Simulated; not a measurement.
Reactions of `[TeH]B1N[SiH2]1`.

Calculated with an electronic-structure code (gas phase, PBE0-D4/def2-TZVP geometries, no zero-point term in ΔE). CCSD(T)/CBS is the MP2 limit (def2-TZVPP, def2-QZVPP) plus CCSD(T) − MP2 in def2-TZVPP, frozen cores. This one scheme is used for every species. DFT in def2-TZVPP. Elements past krypton have def2 core potentials. For As, Te outer-core shells are correlated without core-valence functions, which leaves a few kJ/mol of doubt a bond. Scalar relativity is left out up to krypton. One conformer a species, not always the lowest. Close contacts that the SMILES don't draw, and that count in the energies: Te···Al 2.86 Å in `[CH3][AlH][CH2][TeH]`.

```
                                                                     reaction  r2SCAN-D4 (kcal/mol)
`[TeH]B1N[SiH2]1` + `[CH3][AlH][CH3]` → `[CH3][AlH][CH2][TeH]` + `B1N[SiH2]1`                  15.8
         `[TeH]B1N[SiH2]1` + `N[SiH](O)O` → `N[Si](O)(O)[TeH]` + `B1N[SiH2]1`                  -2.7
                        `[TeH]B1N[SiH2]1` + `C#C` → `C#C[TeH]` + `B1N[SiH2]1`                  19.8
       `[TeH]B1N[SiH2]1` + `C[CH2][AlH2]` → `C[CH2][AlH][TeH]` + `B1N[SiH2]1`                 -19.0
                 `[TeH]B1N[SiH2]1` + `N[AsH2]` → `N[AsH][TeH]` + `B1N[SiH2]1`                  -3.3
```

Task: Give the CCSD(T)/CBS values in the same order. (An estimate is asked.)

Result: The calculation gave: 14.4, -2.0, 19.8, -19.0, -2.1 kcal/mol.

Largest T1 diagnostic: 0.014, for `B1N[SiH2]1`.

Wall-clock times of runs on species here (4 to 11 atoms): PBE0-D4/def2-TZVPP single point (12 runs), 0.4 to 4.3 s each; PBE0-D4/def2-TZVP vibrational analysis (10 runs), 6 s to 3.4 min each. They ran on 2 to 4 threads of various AMD EPYC, Arm Neoverse and Intel Xeon processors (where recorded). Some hosts were shared, so the times are rough. The program was a development build.
